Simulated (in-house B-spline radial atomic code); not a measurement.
The outermost shell (largest non-relativistic mean radius) with and without relativity; Dirac values are averaged over j. Computed with a B-spline radial code for spherical atoms: non-relativistic Hartree-Fock and Dirac-Hartree-Fock, averages of the configuration (point nuclei without relativity, finite nuclei with it).

```tsv
ion	configuration	outermost shell	radius non-relativistic (bohr)	radius Dirac (bohr)	radius change (%)	level non-relativistic (eV)	level Dirac (eV)	spin-orbit splitting (eV)
C4+	1s2	1s	0.26676	0.2666	-0.058596	-392.304	-392.47	-
Pd4+	[Kr] 4d6	4d	1.2395	1.2478	0.67124	-66.000	-65.234	0.6252
Sn4+	[Kr] 4d10	4d	1.0591	1.0653	0.59191	-78.275	-77.321	1.1566
Sb4+	[Kr] 4d10 5s1	?	?	?	?	?	?	?
I4+	[Kr] 4d10 5s2 5p1	5p	2.082	2.0573	-1.1857	-49.341	-49.744	1.527
Xe4+	[Kr] 4d10 5s2 5p2	5p	1.9823	1.9583	-1.2102	-52.527	-52.969	1.8288
Pm4+	[Xe] 4f3	?	?	?	?	?	?	?
Au4+	[Xe] 4f14 5d7	5d	1.3608	1.3762	1.1288	-63.734	-62.093	1.9912
At4+	[Xe] 4f14 5d10 6s2 6p1	6p	2.2718	2.1895	-3.6206	-45.700	-47.027	4.539
Pu4+	[Rn] 5f4	6p	1.7464	1.6568	-5.1298	-64.112	-67.832	12.378
Cf4+	[Rn] 5f8	?	?	?	?	?	?	?
No4+	[Rn] 5f12	6p	1.5681	1.4502	-7.5185	-71.535	-78.809	20.754
Rf4+	[Rn] 5f14	6p	1.5333	1.4089	-8.1095	-73.123	-81.419	23.395
```

Question: Fill in the row of Sb4+.

Answer: outermost shell: 5s; radius non-relativistic (bohr): 2.0635; radius Dirac (bohr): 1.9941; radius change (%): -3.3615; level non-relativistic (eV): -51.690; level Dirac (eV): -53.587.

Question: Fill in the row of Pm4+.

Answer: outermost shell: 5p; radius non-relativistic (bohr): 1.5873; radius Dirac (bohr): 1.5585; radius change (%): -1.8098; level non-relativistic (eV): -69.223; level Dirac (eV): -70.287; spin-orbit splitting (eV): 4.2585.

Question: Fill in the row of Cf4+.

Answer: outermost shell: 6p; radius non-relativistic (bohr): 1.6478; radius Dirac (bohr): 1.5433; radius change (%): -6.3448; level non-relativistic (eV): -68.081; level Dirac (eV): -73.507; spin-orbit splitting (eV): 16.19.

Run times: 26 timed runs behind this needed 0.01 to 2.3 s of wall time each (median 0.21 s), on one thread (processor not recorded).
